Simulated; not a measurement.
Relaxation path of C2H7FSi (intended: SMILES C[SiH](C)F) (positions of C1 and F4 exchanged; pre-relaxed with PBE0/def2-TZVP). Level of theory: frozen-core MP2/def2-TZVP, restricted.

```xyz
11

C     -0.6604     0.9521     0.4746
Si     1.0278     1.2703     0.1182
C      2.2120     0.0047    -0.5552
F     -3.2325     0.2264     0.9354
H     -2.3362     0.5330     0.7912
H     -2.8431    -2.7857    -0.1763
H     -3.0056    -2.1068     0.0937
H      1.4849     2.6537     0.3908
H      1.7010    -0.9491    -0.6907
H      3.0454    -0.1343     0.1366
H      2.6069     0.3356    -1.5181
```
Charge 0, spin multiplicity 1.

Energy above the end point at the optimiser's evaluations (trial steps that it rejected included):

| evaluation | kcal/mol |
|---|---|
| 1 | 126.69 |
| 7 | 126.40 |
| 12 | 126.39 |
| 18 | 126.36 |
| 23 | 126.09 |
| 29 | 87.90 |
| 34 | 28.16 |
| 40 | 5.23 |
| 45 | 1.72 |
| 51 | 0.08 |
| 56 | 0.00 |
| 62 | 0.00 |

Distances along the way (Å):

| evaluation | C1–H5 | Si2–F4 | F4–H5 |
|---|---|---|---|
| 1 | 1.76 | 4.46 | 0.96 |
| 13 | 1.83 | 4.54 | 0.95 |
| 25 | 1.82 | 4.54 | 0.95 |
| 37 | 2.58 | 4.23 | 0.93 |
| 49 | 2.08 | 3.50 | 0.94 |
| 62 | 2.05 | 3.46 | 0.94 |

Outcome: it ends as a complex of C2H6Si + FH (closest contact C1···H5 2.0 Å), SMILES C=[SiH]C.F; minimum of the loosely bound pieces (C1). On the way the run lingered on a plateau 126.4 kcal/mol above its end. Distances between the pieces and their soft modes are only loosely converged. Another start of this set ends 82.3 kcal/mol lower at this level (the intended structure, SMILES C[SiH](C)F; Cs).
